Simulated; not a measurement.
Values are calculated unless marked as measured or tabulated.
Sum of <r^2> over all electrons (bohr^2) across the periodic table, ions of charge +3 in their NIST ground configurations, period by period with the f blocks last; some elements are not shown. Code: a radial shooting solver on a logarithmic mesh with Libxc functionals. Model: Dirac Kohn-Sham, PBE, spin-unpolarised, spherical densities, finite nucleus; open shells fill j = l - 1/2 first; Fermi nuclear charge, rms radius of each element as measured or else 0.836 A^(1/3) + 0.57 fm.

B 0.289  C 2.12  N 3.01  O 3.40  F 3.60  Ne 3.70
Mg 3.71  Al 3.68  Si 6.84  P 8.79  S 10.5  Cl 11.5  Ar 12.1
K 12.4  Ca 12.5  Sc 12.5  Ti 13.0  V 13.2  Cr 13.3  Mn 13.3  Fe 13.3  Co 13.2  Ni 13.0  Cu 12.9  Zn 12.7  Ga 12.6  Ge 14.7  As 16.4  Se 18.5  Br 19.9  Kr 21.0
Rb 21.7  Sr 22.2  Zr 24.2  Nb 25.2  Mo 25.8  Tc 26.1  Ru 26.3  Rh 26.3  Pd 26.2  Ag 26.1  Cd 25.9  In 25.6  Sn 28.1  Sb 30.0  Te 32.6  I 34.5  Xe 36.1
Cs 37.3  Ba 38.2  Lu 31.9  Hf 33.6  Ta 34.8  W 35.7  Re 36.3  Os 36.9  Ir 37.2  Pt 37.4  Au 37.5  Hg 37.6  Tl 37.5  Pb 39.5  Bi 41.2  Po 43.6  At 45.5  Rn 47.8
Fr 49.5  Ra 50.9  Lr 46.6  Rf 51.3  Db 50.0  Sg 51.1  Bh 51.9  Hs 54.7
La 38.8  Ce 38.4  Pr 37.9  Nd 37.3  Pm 36.8  Sm 36.3  Eu 35.7  Gd 35.2  Tb 34.7  Dy 34.2  Ho 33.7  Er 33.3  Tm 32.8  Yb 32.4
Ac 52.0  Th 52.3  Pa 52.2  U 52.0  Np 51.6  Pu 51.2  Am 50.7  Cm 50.2  Bk 49.7  Cf 49.2  Es 48.7  Fm 48.1  Md 47.6  No 47.1

Cost: 102 timed runs behind this needed 0.03 to 3.8 s of wall time each (median 0.15 s), on one thread (processor not recorded).
